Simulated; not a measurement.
A set of 12 reactions (redistribution), with CCSD(T)/CBS values in kJ/mol:

```
                                                                                      reaction      ΔE
             `BC(F)([SiH3])[SiH3]` + `C[O][Mg][NH2]` → `[NH2][Mg][O][SiH3]` + `BC(C)(F)[SiH3]`  -180.1
                   `O[SiH2]OC[SiH3]` + `C=[C](O)[AlH2]` → `C=C(O)[SiH2]O` + `[AlH2][O]C[SiH3]`   -31.7
            `[CH3][Al]([Cl])[BH]O` + `[SiH3]O[SiH3]` → `[CH3][Al]([Cl])[O][SiH3]` + `OB[SiH3]`   -75.4
             `N[Si](O)(O)[TeH]` + `[F][Al]1[CH2][O]1` → `[TeH][Al]1[CH2][O]1` + `N[Si](O)(O)F`   -50.8
           `C[Se][SiH](F)Cl` + `O[SiH2][SiH](O)Cl` → `O[Si@H](Cl)[Si@H](F)Cl` + `C[Se][SiH2]O`     1.6
           `O[SiH](O)[O][AlH2]` + `C[SiH2]N[SiH2]O` → `C[SiH2]N[SiH](O)O` + `O[SiH2][O][AlH2]`     3.5
                                     `B[SiH2]CCl` + `O[SiH2]CBr` → `O[SiH2][SiH2]CCl` + `BCBr`   -31.2
                           `CN(C)[Si]Br` + `Br[SiH](Br)Br` → `CN(C)[SiH]` + `Br[Si](Br)(Br)Br`    56.8
                  `[SiH3]BOCS` + `[CH3][SnH2][SiH2]O` → `[CH3][SnH2][BH][SiH3]` + `O[SiH2]OCS`    42.4
    `O[SiH](O)[O][AlH2]` + `[OH][SnH]([F])[F]` → `O[SiH2][O][AlH2]` + `[OH][Sn]([OH])([F])[F]`   106.5
`[GeH3][SiH2][GeH2][GeH3]` + `[SiH3][GeH2][SH]` → `S[SiH2][GeH3]` + `[SiH3][GeH2][GeH2][GeH3]`   -25.7
               `O[SiH](O)[CH2][GeH3]` + `CC[SiH](O)F` → `O[SiH](O)C[SiH](O)F` + `C[CH2][GeH3]`   -26.8
```

Computed with an electronic-structure code on PBE0-D4/def2-TZVP structures; ΔE is electronic, products minus reactants. CBS: MP2 limit from def2 TZ/QZ plus the TZ coupled-cluster correction, frozen cores. Functionals use def2-TZVPP. B3LYP here is the variant with VWN-RPA as its local correlation; programs differ in this. def2 core potentials past Kr. For Br, Ge, Mg, Se, Sn, Te outer-core shells are correlated without core-valence functions, which leaves a few kJ/mol of doubt a bond. Scalar relativity is left out up to krypton. One conformer a species, not always the lowest. Close contacts that the SMILES don't draw, and that count in the energies: Cl···B 2.22 Å in `B[SiH2]CCl`; Br···B 2.32 Å in `BCBr`.

Q: Give the mean, mean absolute and largest difference (level minus CCSD(T)/CBS, kJ/mol) for: PBE-D4, r2SCAN-D4, B3LYP-D4, ωB97X-V, B2PLYP, r2SCAN, SCS-MP2/def2-TZVPP, CCSD/def2-TZVPP, CCSD(T)/def2-TZVPP, HF/def2-QZVPP, MP2/def2-QZVPP, SCS-MP2/def2-QZVPP, MP2/CBS(def2), CCSD/CBS(def2). (Estimate.)

A: Computed: 
```csv
level,mean,mean absolute,largest
PBE-D4,2.5,5.0,17.2
r2SCAN-D4,0.2,3.1,-7.6
B3LYP-D4,1.7,3.7,11.8
ωB97X-V,1.7,2.2,9.7
B2PLYP,1.0,2.7,9.7
r2SCAN,0.3,3.1,-7.4
SCS-MP2/def2-TZVPP,-0.3,1.1,2.8
CCSD/def2-TZVPP,-0.1,1.9,-5.7
CCSD(T)/def2-TZVPP,-0.1,1.4,-4.1
HF/def2-QZVPP,0.4,7.0,-18.8
MP2/def2-QZVPP,-0.6,1.9,-6.1
SCS-MP2/def2-QZVPP,-0.2,1.5,3.0
MP2/CBS(def2),-0.5,2.1,6.6
CCSD/CBS(def2),0.0,1.0,3.0
```

The largest T1 diagnostic in the set is 0.015, for `[F][Al]1[CH2][O]1` (customary mark 0.02).

CCSD(T)/CBS is a level of theory with its own doubt, and the functionals carry their triple-zeta basis error, so these figures describe this set and don't rank the functionals.

Wall-clock times of runs on species here (5 to 15 atoms): PBE-D4/def2-TZVPP single point (46 runs), 0.95 to 14 s each on 2 to 4 threads, plus one NVIDIA H100 GPU for 6 of the runs; r2SCAN-D4/def2-TZVPP single point (46 runs), 1.6 to 13 s each on 2 to 4 threads, plus one NVIDIA H100 GPU for 6 of the runs; wB97X-V/def2-TZVPP single point (46 runs), 2.6 to 23 s each on 2 to 4 threads, plus one NVIDIA H100 GPU for 6 of the runs; MP2/def2-QZVPP single point (45 runs), 4.5 to 52 s each on 2 to 4 threads, plus one NVIDIA H100 GPU for 7 of the runs; PBE0-D4/def2-TZVP relaxation (46 runs), 6.5 s to 3.9 min each on 2 to 4 threads, plus one NVIDIA H100 GPU for 7 of the runs; PBE0-D4/def2-TZVP vibrational analysis (31 runs), 34 s to 5.2 min each on 2 to 4 threads, plus one NVIDIA H100 GPU for 3 of the runs. They ran on various AMD EPYC, Arm Neoverse and Intel Xeon processors (where recorded). Some hosts and some GPUs were shared, so the times are rough. The program was a development build.
